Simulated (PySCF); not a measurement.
A geometry optimisation, step by step.

Ga(TeMe2)Me3, C₅H₁₅GaTe.
Bonds: Ga1–Te2, Ga1–C11, Ga1–C15, Ga1–C19, Te2–C3, Te2–C4. Hydrogens: H5, H6, H7 on C3; H8, H9, H10 on C4; H12, H13, H14 on C11; H16, H17, H18 on C15; H20, H21, H22 on C19.

Computed by this run: PBE0-D3(BJ)/def2-SVP geometry optimisation, gas phase, def2 core potentials past Kr in PySCF 2.14.0; density fitting, grid level 1; the optimiser is geomeTRIC in internal coordinates, started from a GFN2-xTB structure with every atom displaced at random (about 0.03 Å). 6 of its 13 geometries are shown. The frame can shift and turn from step to step; on so coarse a grid that alone can change the energy by a few meV, and forces under 0.02 eV/Å are noise.

Step 0: E = -65077.0758 eV, largest atomic force 4.206 eV/Å
```
atom  x, y, z in Å  |  force x, y, z in eV/Å
Ga1    -0.474    0.097   -0.977   -1.804   1.010  -0.506
Te2    -0.640    0.148    1.907    0.483  -0.514  -0.342
C3      1.168    1.245    2.070    1.706  -0.626   0.081
C4      0.436   -1.758    1.817   -3.629  -0.894   1.165
H5      1.769    1.179    1.132   -0.520   0.015   0.415
H6      1.807    0.849    2.898   -0.510  -0.052  -0.394
H7      1.020    2.280    2.318   -0.503   0.872   0.006
H8      0.895   -1.865    0.861    0.751  -0.142  -0.841
H9      1.034   -1.846    2.706    0.813   0.002   0.357
H10    -0.440   -2.532    1.945    1.646   1.217  -0.464
C11     1.448    0.120   -1.362   -1.695   2.347  -2.521
H12     1.606   -0.239   -2.394   -0.193  -0.015  -0.051
H13     2.002   -0.491   -0.784    2.338  -2.436   2.508
H14     1.872    1.136   -1.349   -0.052  -0.011   0.167
C15    -1.500    1.918   -1.301    0.848   0.552   1.158
H16    -1.529    2.244   -2.345   -0.058  -0.275  -0.492
H17    -0.979    2.819   -0.806   -0.461  -1.200  -0.306
H18    -2.549    1.944   -0.925    0.374  -0.226  -0.133
C19    -1.593   -1.578   -1.271   -1.930   1.828  -0.018
H20    -2.525   -1.614   -0.593    1.254  -0.015  -0.874
H21    -1.034   -2.458   -1.177    1.125  -1.856   0.633
H22    -1.956   -1.644   -2.327    0.018   0.419   0.450
```

Step 2: E = -65077.8653 eV, largest atomic force 0.233 eV/Å
```
atom  x, y, z in Å  |  force x, y, z in eV/Å
Ga1    -0.538    0.161   -1.026   -0.227   0.049  -0.026
Te2    -0.591    0.126    1.861    0.141  -0.142  -0.114
C3      1.210    1.264    2.094    0.096   0.087   0.070
C4      0.406   -1.784    1.859   -0.136   0.073   0.115
H5      1.794    1.208    1.168   -0.004  -0.011  -0.015
H6      1.784    0.861    2.938   -0.021   0.003   0.018
H7      0.936    2.307    2.304   -0.030  -0.055  -0.030
H8      0.975   -1.893    0.928    0.058   0.014   0.040
H9      1.044   -1.857    2.749    0.049   0.007  -0.051
H10    -0.377   -2.549    1.911   -0.031  -0.036  -0.038
C11     1.421    0.122   -1.391    0.052  -0.074   0.064
H12     1.554   -0.227   -2.429    0.019  -0.003   0.011
H13     2.006   -0.563   -0.751   -0.068   0.068  -0.064
H14     1.869    1.126   -1.330    0.027  -0.007   0.029
C15    -1.489    1.885   -1.303    0.023   0.146  -0.030
H16    -1.536    2.149   -2.374   -0.002  -0.061   0.014
H17    -0.973    2.720   -0.802    0.021   0.027   0.015
H18    -2.523    1.859   -0.927   -0.020  -0.035  -0.010
C19    -1.613   -1.496   -1.300    0.164  -0.130  -0.014
H20    -2.499   -1.527   -0.647   -0.050  -0.003   0.027
H21    -1.040   -2.429   -1.152   -0.058   0.087   0.012
H22    -1.985   -1.508   -2.338   -0.004  -0.003  -0.022
```

Step 5: E = -65077.8919 eV, largest atomic force 0.073 eV/Å
```
atom  x, y, z in Å  |  force x, y, z in eV/Å
Ga1    -0.592    0.202   -1.059    0.043  -0.014   0.010
Te2    -0.545    0.091    1.814   -0.041  -0.013   0.030
C3      1.240    1.238    2.122   -0.001  -0.013  -0.005
C4      0.441   -1.812    1.889    0.028  -0.011  -0.035
H5      1.883    1.144    1.238    0.011  -0.002   0.010
H6      1.748    0.874    3.024    0.000   0.013   0.003
H7      0.938    2.283    2.262    0.009   0.015  -0.013
H8      1.099   -1.913    1.017   -0.004   0.006  -0.003
H9      1.015   -1.886    2.822   -0.025  -0.004   0.017
H10    -0.335   -2.587    1.863    0.004   0.016  -0.002
C11     1.379    0.133   -1.377   -0.021   0.036  -0.060
H12     1.562   -0.193   -2.415   -0.003   0.010  -0.002
H13     1.903   -0.589   -0.731    0.026  -0.045   0.029
H14     1.866    1.115   -1.258   -0.006   0.001   0.012
C15    -1.520    1.939   -1.343   -0.025  -0.039   0.013
H16    -1.557    2.158   -2.424   -0.002   0.011  -0.004
H17    -1.001    2.782   -0.860    0.008   0.006  -0.001
H18    -2.560    1.917   -0.979    0.002   0.019  -0.001
C19    -1.620   -1.485   -1.333   -0.054   0.045   0.001
H20    -2.530   -1.529   -0.711    0.008  -0.001  -0.012
H21    -1.021   -2.386   -1.133    0.024  -0.030   0.016
H22    -1.956   -1.542   -2.383    0.019  -0.005  -0.003
```

Step 7: E = -65077.8976 eV, largest atomic force 0.073 eV/Å
```
atom  x, y, z in Å  |  force x, y, z in eV/Å
Ga1    -0.596    0.209   -1.064    0.031  -0.002  -0.026
Te2    -0.551    0.077    1.800   -0.044   0.013   0.032
C3      1.226    1.226    2.140    0.068   0.021   0.015
C4      0.439   -1.823    1.888   -0.073   0.004   0.005
H5      1.922    1.072    1.306   -0.014  -0.010  -0.006
H6      1.680    0.921    3.092   -0.017   0.000  -0.002
H7      0.937    2.284    2.194   -0.020  -0.013  -0.019
H8      1.155   -1.898    1.061    0.029   0.006   0.015
H9      0.931   -1.929    2.863    0.036  -0.005  -0.014
H10    -0.336   -2.592    1.780    0.004  -0.009  -0.020
C11     1.375    0.142   -1.388   -0.005   0.004  -0.018
H12     1.565   -0.134   -2.439   -0.021   0.004  -0.001
H13     1.883   -0.618   -0.772    0.028  -0.008   0.002
H14     1.868    1.112   -1.218    0.000  -0.001   0.019
C15    -1.517    1.951   -1.334    0.004   0.045  -0.007
H16    -1.557    2.172   -2.415   -0.013  -0.008   0.005
H17    -0.979    2.788   -0.861    0.004  -0.014   0.005
H18    -2.554    1.954   -0.962    0.000  -0.018   0.001
C19    -1.611   -1.484   -1.349    0.029  -0.023   0.006
H20    -2.544   -1.530   -0.764   -0.009   0.003   0.003
H21    -1.004   -2.371   -1.104   -0.027  -0.003   0.009
H22    -1.896   -1.574   -2.411    0.010   0.015  -0.004
```

Step 10: E = -65077.9048 eV, largest atomic force 0.065 eV/Å
```
atom  x, y, z in Å  |  force x, y, z in eV/Å
Ga1    -0.567    0.212   -1.060   -0.015  -0.009  -0.014
Te2    -0.597    0.055    1.800    0.013   0.002   0.010
C3      1.179    1.206    2.155   -0.009   0.001  -0.016
C4      0.394   -1.845    1.878   -0.001   0.004   0.012
H5      1.937    0.915    1.417   -0.001  -0.002   0.002
H6      1.535    1.040    3.179   -0.001  -0.002   0.004
H7      0.915    2.262    2.016   -0.001  -0.002   0.006
H8      1.218   -1.842    1.153   -0.003  -0.003  -0.003
H9      0.760   -2.034    2.894    0.004   0.001  -0.003
H10    -0.345   -2.605    1.595    0.001  -0.004  -0.003
C11     1.404    0.154   -1.378    0.017  -0.024   0.058
H12     1.588    0.002   -2.455    0.001   0.007  -0.004
H13     1.906   -0.678   -0.855   -0.018   0.023  -0.023
H14     1.907    1.092   -1.094    0.004   0.000  -0.007
C15    -1.482    1.965   -1.295    0.016   0.016  -0.018
H16    -1.546    2.206   -2.370   -0.002  -0.002   0.003
H17    -0.924    2.787   -0.817   -0.007   0.004   0.000
H18    -2.510    1.969   -0.899    0.001  -0.014   0.007
C19    -1.583   -1.472   -1.389    0.026  -0.016   0.004
H20    -2.572   -1.481   -0.904   -0.005   0.013  -0.004
H21    -1.026   -2.365   -1.057   -0.013   0.010  -0.007
H22    -1.754   -1.589   -2.473   -0.006   0.000  -0.002
```

Step 12: E = -65077.9051 eV, largest atomic force 0.027 eV/Å
```
atom  x, y, z in Å  |  force x, y, z in eV/Å
Ga1    -0.557    0.213   -1.061    0.005  -0.005   0.005
Te2    -0.609    0.043    1.804    0.003  -0.009  -0.005
C3      1.163    1.200    2.156   -0.013  -0.006   0.001
C4      0.392   -1.852    1.879    0.022  -0.001  -0.007
H5      1.925    0.900    1.426    0.002   0.003   0.002
H6      1.512    1.048    3.184    0.002  -0.001   0.001
H7      0.898    2.254    2.001    0.003   0.004   0.003
H8      1.222   -1.839    1.161   -0.008  -0.001  -0.005
H9      0.755   -2.046    2.896   -0.011   0.001   0.004
H10    -0.338   -2.618    1.584   -0.003   0.004   0.009
C11     1.418    0.150   -1.350   -0.004   0.016  -0.008
H12     1.611    0.023   -2.429    0.005   0.002   0.001
H13     1.909   -0.697   -0.844    0.003  -0.014   0.006
H14     1.924    1.079   -1.042   -0.001  -0.001   0.002
C15    -1.470    1.968   -1.294   -0.002  -0.015   0.006
H16    -1.534    2.213   -2.367    0.002   0.002  -0.003
H17    -0.922    2.792   -0.808   -0.001   0.005  -0.002
H18    -2.498    1.957   -0.900    0.000   0.007  -0.001
C19    -1.585   -1.458   -1.417   -0.018   0.016  -0.011
H20    -2.585   -1.444   -0.954    0.004   0.000  -0.001
H21    -1.057   -2.362   -1.076    0.007  -0.007   0.004
H22    -1.738   -1.567   -2.504    0.003  -0.003   0.001
```

**Question.** Summarise the path.

**Answer.** The energy falls by 80.02 kJ/mol from step 0 to step 12; nine tenths of that is first reached at step 2. It never rises by more than 0.2 meV. The largest force goes from 4.206 to 0.027 eV/Å. Among the bonds Ga1–C15 changes most, from 2.115 to 1.991 Å; the atoms move by 0.247 Å rms after alignment.

**Question.** Follow the three bonds and two angles with the largest change from start to end.

**Answer.** 
```csv
step,E above end (kJ/mol),largest force (eV/Å),Ga1–C15 (Å),C11–H13 (Å),C4–H10 (Å),Ga1–Te2–C4 (°),H8–C4–H9 (°)
0,80.02,4.206,2.115,1.007,1.176,85.1,119.6
1,8.47,0.555,1.992,1.100,1.095,87.9,115.4
2,3.84,0.233,1.988,1.106,1.097,90.1,112.4
3,2.16,0.129,1.992,1.105,1.097,92.3,110.4
4,1.69,0.092,1.991,1.103,1.097,93.3,110.3
5,1.28,0.073,1.990,1.101,1.098,94.4,110.8
6,1.05,0.071,1.990,1.101,1.098,94.8,111.3
7,0.72,0.073,1.989,1.102,1.098,95.1,111.8
8,0.39,0.090,1.990,1.104,1.097,95.1,111.9
9,0.15,0.089,1.990,1.105,1.097,94.9,111.6
10,0.03,0.065,1.991,1.104,1.098,94.6,111.2
11,0.00,0.024,1.991,1.103,1.098,94.5,111.0
12,0.00,0.027,1.991,1.102,1.098,94.5,111.0
```

The cost below is that of the whole optimisation. The run took 6.4 min of wall time on one thread, Arm Neoverse V1 (aarch64), no GPU, shared host with 64 logical CPUs at a one-minute load of 28, and the process peaked at 0.98 GiB of memory.
